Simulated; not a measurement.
Ac, configuration [Rn] 6d1 7s2. Calculated with a radial shooting solver on a logarithmic mesh with Libxc functionals: scalar-relativistic Kohn-Sham, PBE, spin-polarised, spherical densities, finite nucleus; open shells are filled with parallel spins first (spin-orbit coupling, left out, can overturn this in heavy ions); Fermi nuclear charge, rms radius 5.6697 fm; hard spherical wall at 7 bohr.

Normalised radial functions P(r) = r R(r), r in bohr:

| r | 6s down | 6p down | 6d up |
|---|---|---|---|
| 0.0008849 | 0.0529 | 0.0015 | 0.0000 |
| 0.001385 | 0.0705 | 0.0030 | 0.0000 |
| 0.002168 | 0.0906 | 0.0061 | 0.0000 |
| 0.003393 | 0.1100 | 0.0124 | 0.0001 |
| 0.00531 | 0.1203 | 0.0246 | 0.0005 |
| 0.008378 | 0.1061 | 0.0475 | 0.0015 |
| 0.01311 | 0.0478 | 0.0838 | 0.0046 |
| 0.02053 | -0.0606 | 0.1284 | 0.0132 |
| 0.03213 | -0.1682 | 0.1490 | 0.0343 |
| 0.05028 | -0.1382 | 0.0787 | 0.0737 |
| 0.0787 | 0.1076 | -0.1063 | 0.1141 |
| 0.1232 | 0.2465 | -0.2007 | 0.0843 |
| 0.1928 | -0.1368 | 0.0745 | -0.0688 |
| 0.3018 | -0.3069 | 0.2830 | -0.1627 |
| 0.4723 | 0.3731 | -0.1925 | 0.0503 |
| 0.7452 | 0.2615 | -0.3759 | 0.2675 |
| 1.166 | -0.7730 | 0.4154 | 0.0051 |
| 1.826 | -0.8133 | 0.8370 | -0.4563 |
| 2.857 | -0.2390 | 0.4425 | -0.6045 |
| 4.472 | -0.0205 | 0.0892 | -0.4052 |
| 7 | 0.0000 | 0.0000 | 0.0000 |

6s down: eigenvalue -38.718 eV, 5 radial nodes at r = 0.0163, 0.0666, 0.171, 0.379, 0.836 bohr, <r> = 1.60 bohr, 90 % of the charge inside 2.28 bohr. 6p down: eigenvalue -18.327 eV, 4 radial nodes at r = 0.0622, 0.177, 0.411, 0.951 bohr, <r> = 1.98 bohr, 90 % of the charge inside 2.87 bohr. 6d up: eigenvalue -0.963 eV, 3 radial nodes at r = 0.162, 0.440, 1.17 bohr, <r> = 3.18 bohr, 90 % of the charge inside 4.70 bohr.

Time and hardware: the calculation behind this took 0.3 s of wall time on one thread (processor not recorded).
